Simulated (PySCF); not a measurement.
Cartesian coordinates in Å; atom numbers follow the order of the lines, from 1:
```xyz
20

C     1.763   -1.344    0.817
C     1.987   -0.149   -0.089
O     0.971   -0.013   -1.048
Si   -0.371    0.976   -0.895
N     0.020    2.521   -0.244
C    -1.670    0.218    0.229
C    -2.066   -1.206   -0.154
H     1.658   -2.263    0.221
H     0.849   -1.224    1.419
H     2.611   -1.474    1.508
H     2.943   -0.268   -0.628
H     2.075    0.775    0.514
H    -0.856    1.080   -2.300
H    -0.224    2.805    0.695
H     0.602    3.202   -0.716
H    -1.285    0.244    1.265
H    -2.552    0.883    0.220
H    -1.200   -1.884   -0.127
H    -2.834   -1.616    0.521
H    -2.473   -1.248   -1.177
```

Geometry: PBE0-D3(BJ)/def2-SVP; GIAO shifts from PySCF 2.14.0 with density-fitted response routines, gas phase, non-relativistic, averaged over equivalent atoms.

At PBE0/pcSseg-1 (191 basis functions, 23 s wall time on 1 thread of an Arm Neoverse V2, shared host):
```csv
atoms,δ (ppm)
C2,57.5
C1,21.4
C6,9.8
C7,8.4
O3,64.4
Si4,-16.1
N5,22.6
H13,4.66
H12,4.08
H11,3.62
H8/H9/H10,1.17
H18/H19/H20,1.06
H14/H15,0.59
H17,0.40
H16,0.31
```

Shifts are taken against calculated references (same method and geometry level): TMS for ¹³C (σ = 184.41 ppm) and ²⁹Si (σ = 351.99 ppm) and ¹H (σ = 31.27 ppm); ¹⁷O (σ = 334.56 ppm) vs H2O; NH3 for ¹⁵N (σ = 265.67 ppm).

Q: Predict the values at wB97X-D/pcSseg-1 on the same geometry.

A: 
| atoms | δ at wB97X-D/pcSseg-1 | change |
| --- | --- | --- |
| C2 | 57.1 | -0.4 |
| C1 | 21.6 | +0.2 |
| C6 | 9.0 | -0.8 |
| C7 | 8.5 | +0.1 |
| O3 | 57.7 | -6.7 |
| Si4 | -15.5 | +0.6 |
| N5 | 20.6 | -2.0 |
| H13 | 4.57 | -0.09 |
| H12 | 4.00 | -0.08 |
| H11 | 3.58 | -0.04 |
| H8/H9/H10 | 1.17 | +0.00 |
| H18/H19/H20 | 1.05 | -0.01 |
| H14/H15 | 0.59 | +0.00 |
| H17 | 0.33 | -0.07 |
| H16 | 0.26 | -0.05 |

δ = σ(ref) − σ, references computed at the same level: ¹³C (184.54 ppm) and ²⁹Si (352.93 ppm) and ¹H (31.38 ppm) against TMS; H2O for ¹⁷O (333.19 ppm); ¹⁵N (263.98 ppm) against NH3.

The largest change is at O3 (oxygen bonded to C, Si). Cost: 191 basis functions, 29 s wall time on 1 thread of an Arm Neoverse V2, shared host. The order of the carbon signals is the same at both levels.

Experimental scales use liquid or dissolved standards, which lie at an offset from isolated NH3 (liquid NH3: subtract about 20 ppm) and H2O (liquid H2O: subtract about 36 ppm).
